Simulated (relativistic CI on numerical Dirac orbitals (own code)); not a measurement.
# Inner-shell lines of Rn61+

These numbers are calculated, not measured: Dirac-Coulomb-Breit CI, separate exchange-only KLI orbitals for each configuration, model QED, valence Slater integrals scaled by 0.85 (own radial code, finite nucleus).

Configuration list (outside the closed core 1s2 2s2 3s2 3p6): 2p6 3d7, 2p5 3d8, 2p5 3d7 4s. Levels of other configurations are missing.

The table holds the strongest lines. The upper levels have an inner-shell vacancy. Auger decay, open to those above the ionisation limit, is not computed, and radiative decays to configurations outside the model are missing too. Absolute energies can be off by a few tenths of a per cent, and at this charge the scaling can make term splittings too narrow, so close lines can change order. LS names give the leading component, which can be well under half, for lower levels too. Brackets number the levels in order of energy.

| E (eV) | Upper | Lower | A (s⁻¹) | gA (s⁻¹) |
| --- | --- | --- | --- | --- |
| 11977.5 | 2p5 3d8 2G°_7/2 [35] | 2p6 3d7 2F_7/2 [10] | 1.51e+15 | 1.20e+16 |
| 11982.3 | 2p5 3d8 2H°_11/2 [33] | 2p6 3d7 2H_11/2 [8] | 1.05e+15 | 1.26e+16 |
| 11982.7 | 2p5 3d8 4F°_9/2 [23] | 2p6 3d7 4F_9/2 [1] | 2.50e+15 | 2.50e+16 |
| 11988.6 | 2p5 3d8 2D°_5/2 [26] | 2p6 3d7 2D_5/2 [3] | 2.50e+15 | 1.50e+16 |
| 11992.4 | 2p5 3d8 2D°_5/2 [46] | 2p6 3d7 2G_7/2 [17] | 2.22e+15 | 1.33e+16 |
| 11992.4 | 2p5 3d8 2G°_7/2 [45] | 2p6 3d7 2H_9/2 [15] | 2.70e+15 | 2.16e+16 |
| 11992.8 | 2p5 3d8 2P°_3/2 [48] | 2p6 3d7 2D_5/2 [18] | 2.99e+15 | 1.20e+16 |
| 11995.8 | 2p5 3d8 2P°_3/2 [28] | 2p6 3d7 2D_5/2 [3] | 3.34e+15 | 1.34e+16 |
| 11999.0 | 2p5 3d8 2G°_9/2 [39] | 2p6 3d7 2H_11/2 [8] | 3.63e+15 | 3.63e+16 |
| 12000.3 | 2p5 3d8 4S°_3/2 [40] | 2p6 3d7 4P_5/2 [7] | 3.66e+15 | 1.47e+16 |
| 12005.3 | 2p5 3d8 2G°_7/2 [38] | 2p6 3d7 4F_9/2 [5] | 2.97e+15 | 2.38e+16 |
| 12005.5 | 2p5 3d8 2F°_7/2 [25] | 2p6 3d7 4F_9/2 [1] | 4.15e+15 | 3.32e+16 |
| 12008.6 | 2p5 3d8 2D°_5/2 [37] | 2p6 3d7 4F_7/2 [4] | 2.01e+15 | 1.21e+16 |
| 14576.6 | 2p5 3d8 2F°_7/2 [192] | 2p6 3d7 2D_5/2 [18] | 1.49e+15 | 1.20e+16 |
| 14584.2 | 2p5 3d8 2G°_9/2 [139] | 2p6 3d7 2H_11/2 [8] | 2.42e+15 | 2.42e+16 |
| 14584.5 | 2p5 3d8 2F°_5/2 [141] | 2p6 3d7 2F_7/2 [10] | 2.07e+15 | 1.24e+16 |
| 14591.6 | 2p5 3d8 2H°_9/2 [189] | 2p6 3d7 2H_9/2 [15] | 1.61e+15 | 1.61e+16 |
| 14597.2 | 2p5 3d8 2D°_5/2 [191] | 2p6 3d7 2G_7/2 [17] | 2.34e+15 | 1.40e+16 |
| 14599.7 | 2p5 3d8 2D°_3/2 [202] | 2p6 3d7 2D_3/2 [19] | 3.95e+15 | 1.58e+16 |
| 14607.6 | 2p5 3d8 2F°_7/2 [192] | 2p6 3d7 2H_9/2 [15] | 2.13e+15 | 1.71e+16 |

Run time: the calculation behind this took 1.1 s (wall time) on one thread (processor not recorded).
